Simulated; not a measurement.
The thorium ion Th+, configuration [Rn] 7s2 7d1 (not the ground configuration).

Method: Dirac Kohn-Sham, RPBE, spin-unpolarised, spherical densities, point nucleus; open shells fill j = l - 1/2 first; computed with a radial shooting solver on a logarithmic mesh with Libxc functionals.

Energy parts (hartree):
part                       energy
total                 -26536.6885
kinetic                32190.9632
electron-nucleus      -68157.5060
Hartree                 9889.6612
exchange-correlation    -459.8069

Orbitals (lengths in bohr, moments of r in powers of bohr):
\begin{tabular}{lrrrr}
orbital & occ. & eigenvalue (hartree) & <r^2> & <1/r> \\ \hline
1s1/2 & 2 & -4036.268 & 0.0002780 & 118.3 \\
2s1/2 & 2 & -747.9751 & 0.004112 & 29.76 \\
2p1/2 & 2 & -720.5162 & 0.002849 & 29.64 \\
2p3/2 & 4 & -594.2949 & 0.004017 & 22.21 \\
3s1/2 & 2 & -187.7542 & 0.02660 & 10.84 \\
3p1/2 & 2 & -175.3341 & 0.02397 & 10.74 \\
3p3/2 & 4 & -146.4218 & 0.03013 & 8.775 \\
3d3/2 & 4 & -126.6939 & 0.02268 & 8.678 \\
3d5/2 & 6 & -120.7649 & 0.02432 & 8.274 \\
4s1/2 & 2 & -47.53445 & 0.1241 & 4.639 \\
4p1/2 & 2 & -41.98659 & 0.1243 & 4.525 \\
4p3/2 & 4 & -34.53600 & 0.1524 & 3.851 \\
4d3/2 & 4 & -25.68138 & 0.1530 & 3.667 \\
4d5/2 & 6 & -24.30411 & 0.1621 & 3.526 \\
4f5/2 & 6 & -12.69171 & 0.1588 & 3.248 \\
4f7/2 & 8 & -12.34059 & 0.1635 & 3.195 \\
5s1/2 & 2 & -10.80779 & 0.5446 & 2.037 \\
5p1/2 & 2 & -8.69992 & 0.5965 & 1.923 \\
5p3/2 & 4 & -6.99466 & 0.7321 & 1.677 \\
5d3/2 & 4 & -3.91859 & 0.9473 & 1.453 \\
5d5/2 & 6 & -3.66753 & 1.007 & 1.401 \\
6s1/2 & 2 & -2.11404 & 2.603 & 0.8690 \\
6p1/2 & 2 & -1.50030 & 3.226 & 0.7740 \\
6p3/2 & 4 & -1.20173 & 4.050 & 0.6783 \\
6d3/2 & 0 & -0.48603 & 7.894 & 0.4848 \\
6d5/2 & 0 & -0.45898 & 8.476 & 0.4668 \\
7s1/2 & 2 & -0.46034 & 13.98 & 0.3591 \\
7p1/2 & 0 & -0.31959 & 19.74 & 0.3009 \\
7p3/2 & 0 & -0.27447 & 24.55 & 0.2682 \\
7d3/2 & 1 & -0.13396 & 56.95 & 0.1764 \\
7d5/2 & 0 & -0.13025 & 59.72 & 0.1723 \\
\end{tabular}

The highest occupied level is 7d3/2 at -3.645 eV. The configuration is held as typed, so some empty levels lie below it. Summed over all electrons, <r^2> = 133.3 bohr^2, which gives a Langevin (diamagnetic) susceptibility term of -106 x 10^-6 cm^3/mol.

The run behind this needed 0.31 s on one thread (processor not recorded).
